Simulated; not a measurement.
A CCSD(T) single point on `N[SiH](Br)CF`.

```yaml
crystal:
  periodic: [false, false, false]
  atoms:
    - {symbol: N, position_ang: [-0.309769, 0.103205, 1.576564]}
    - {symbol: Si, position_ang: [0.552196, -0.411335, 0.205828]}
    - {symbol: Br, position_ang: [2.557889, 0.549565, -0.068810]}
    - {symbol: C, position_ang: [-0.505517, 0.026401, -1.295296]}
    - {symbol: F, position_ang: [-0.981423, 1.328310, -1.157585]}
    - {symbol: H, position_ang: [0.024342, -0.103607, 2.504076]}
    - {symbol: H, position_ang: [-0.761896, 1.004639, 1.543247]}
    - {symbol: H, position_ang: [0.820938, -1.864490, 0.285851]}
    - {symbol: H, position_ang: [-1.369302, -0.644618, -1.359572]}
    - {symbol: H, position_ang: [0.055642, -0.039370, -2.231403]}
basis:
  gaussian: {orbitals: def2-TZVPP}
correlation: {method: ccsd_t}
```

```sh
$ dft run in.yaml --threads 4 --pin off --events-out ev --progress --plain --max-ram 10444MiB
```

Log, shortened:

```
Functional definition: HF
  name "HF"
  cite "Fock, Z. Phys. 61, 126 (1930) doi:10.1007/BF01340294"
  parent pbe
  exchange = exact_x
  correlation = 0
1539 factors; integrals over basis functions are off by at most 1.2e-3 eV
mean field evaluation 1: about -83159.6435 eV, gradient 3.9e1 eV
mean field evaluation 2: about -83159.8875 eV, gradient 3.9e1 eV
mean field evaluation 4: about -83163.2127 eV, gradient 3.6e0 eV
mean field evaluation 8: about -83163.2645 eV, gradient 2.6e-1 eV
mean field -83163.26471071 eV, -3056.1936080332 hartree, gradient 3.9e-6 eV, S^2 0.000000; 0 other end points of the search recorded, 0 dependent functions left out
17 core orbitals not correlated: weight in the atoms' cores, before any rotation towards them, 1.000 or more for the frozen orbitals, at most 0.000 for the correlated occupied ones
reference -83163.26471071 eV, -3056.1936080332 hartree; 21, 21 occupied and 215, 215 virtual orbitals, 1539 factors
second order -27.96267414 eV of doubles, -0.00000000 eV of singles
cycle   1  -28.17939808 eV  change   -2.2e-1 eV  update   1.0e-1
cycle   2  -28.77884170 eV  change   -6.0e-1 eV  update   2.8e-2
cycle   3  -28.89624777 eV  change   -1.2e-1 eV  update   1.4e-2
cycle   4  -28.88241866 eV  change    1.4e-2 eV  update   3.1e-3
cycle   5  -28.88126227 eV  change    1.2e-3 eV  update   1.4e-3
cycle   6  -28.88209196 eV  change   -8.3e-4 eV  update   4.4e-4
cycle   7  -28.88184101 eV  change    2.5e-4 eV  update   1.7e-4
cycle   8  -28.88175785 eV  change    8.3e-5 eV  update   5.5e-5
cycle   9  -28.88178064 eV  change   -2.3e-5 eV  update   2.2e-5
perturbative correction -1.01509640 eV, -0.0373041045 hartree
Total energy: -83193.16158775 eV, -3057.2922979994 hartree
```

Run time 4 min (4 threads of an Arm Neoverse V2 on a shared host); peak host memory 5.8 GiB.

The correlation energy is -29.897 eV, 3.4 % of it from (T); the T1 diagnostic reads 0.0094.
